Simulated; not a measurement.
Problem. Species: Pa64+. Configuration: [Ar] 3d9. Calculated with a radial shooting solver on a logarithmic mesh with Libxc functionals: Dirac Kohn-Sham, BLYP, spin-unpolarised, spherical densities, finite nucleus; open shells fill j = l - 1/2 first; Fermi nuclear charge, rms radius 5.6995 fm.

Spin-orbit splittings of the eigenvalues, e(l+1/2) - e(l-1/2), with zeta = 2 splitting/(2l+1) and mean radii in bohr:

| shell | occ. | splitting (eV) | zeta (eV) | <r> j=l-1/2 | <r> j=l+1/2 |
|---|---|---|---|---|---|
| 2p | 6 | 3652 | 2435 | 0.04644 | 0.05645 |
| 3p | 6 | ? | ? | 0.1368 | 0.1533 |
| 3d | 9 | 186.4 | 74.57 | 0.1316 | 0.1365 |

Estimate the 3p splitting.

Solution. 889.8 eV (zeta = 593.2 eV).

Cost: the run behind this needed 0.07 s of wall time on one thread (processor not recorded).
